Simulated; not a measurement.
Reactions of CH₉HfNO₃Si (`C[O][Hf]([NH2])([OH])[O][SiH3]`).

Calculated with an electronic-structure code (gas phase, PBE0-D4/def2-TZVP geometries, no zero-point term in ΔE). CCSD(T)/CBS is the MP2 limit (def2-TZVPP, def2-QZVPP) plus CCSD(T) − MP2 in def2-TZVPP, frozen cores. This one scheme is used for every species. DFT in def2-TZVPP. B3LYP here is the variant with VWN-RPA as its local correlation; programs differ in this. def2 core potentials past Kr. For Ge, Hf, In, Te outer-core shells are correlated without core-valence functions, which leaves a few kJ/mol of doubt a bond. Scalar relativity is left out up to krypton. Each species was taken in one conformer, which may not be the lowest.

```csv
reaction,ωB97M-V (kJ/mol),B3LYP-D4 (kJ/mol)
`C[O][Hf]([NH2])([OH])[O][SiH3]` + H₂O → `C[O][Hf]([NH2])([OH])[OH]` + silanol,31,34
`C[O][Hf]([NH2])([OH])[O][SiH3]` + `[OH][In]([OH])[OH]` → `[OH][In]([OH])[O][SiH3]` + `C[O][Hf]([NH2])([OH])[OH]`,18,21
`C[O][Hf]([NH2])([OH])[O][SiH3]` + `[SiH3]SS` → `[SiH3]SS[SiH3]` + `C[O][Hf]([NH2])([OH])[OH]`,57,58
`C[O][Hf]([NH2])([OH])[O][SiH3]` + `[CH3][AlH][TeH]` → `[CH3][AlH][Te][SiH3]` + `C[O][Hf]([NH2])([OH])[OH]`,55,58
`C[O][Hf]([NH2])([OH])[O][SiH3]` + `[OH][GeH3]` → `[SiH3][O][GeH3]` + `C[O][Hf]([NH2])([OH])[OH]`,16,17
`C[O][Hf]([NH2])([OH])[O][SiH3]` → `C[O][Hf]([NH2])([OH])[OH]` + `[SiH2]`,347,350
`C[O][Hf]([NH2])([OH])[O][SiH3]` + `O=C([SiH3])S` → `O=C([SiH3])S[SiH3]` + `C[O][Hf]([NH2])([OH])[OH]`,56,60
`C[O][Hf]([NH2])([OH])[O][SiH3]` + `[NH2][Ge][OH]` → `[NH2][Ge][O][SiH3]` + `C[O][Hf]([NH2])([OH])[OH]`,12,11
```

(1) Give the CCSD(T)/CBS values in the same order. (Estimate.)

Largest T1 diagnostic: 0.017, for `[OH][In]([OH])[OH]`.

Results:

(1) Computed: 37, 17, 57, 54, 17, 354, 56, 12 kJ/mol.

Wall-clock times of runs on species here (3 to 16 atoms): PBE0-D4/def2-TZVPP single point (17 runs), 0.2 to 5.5 s each on 2 to 4 threads, plus one NVIDIA H100 GPU for 2 of the runs; PBE0-D4/def2-TZVP vibrational analysis (14 runs), 0.8 s to 4.6 min each on 2 to 4 threads, plus one NVIDIA H100 GPU for 2 of the runs. They ran on various AMD EPYC, Arm Neoverse and Intel Xeon processors (where recorded). Some hosts and some GPUs were shared with other jobs. The program was a development build.
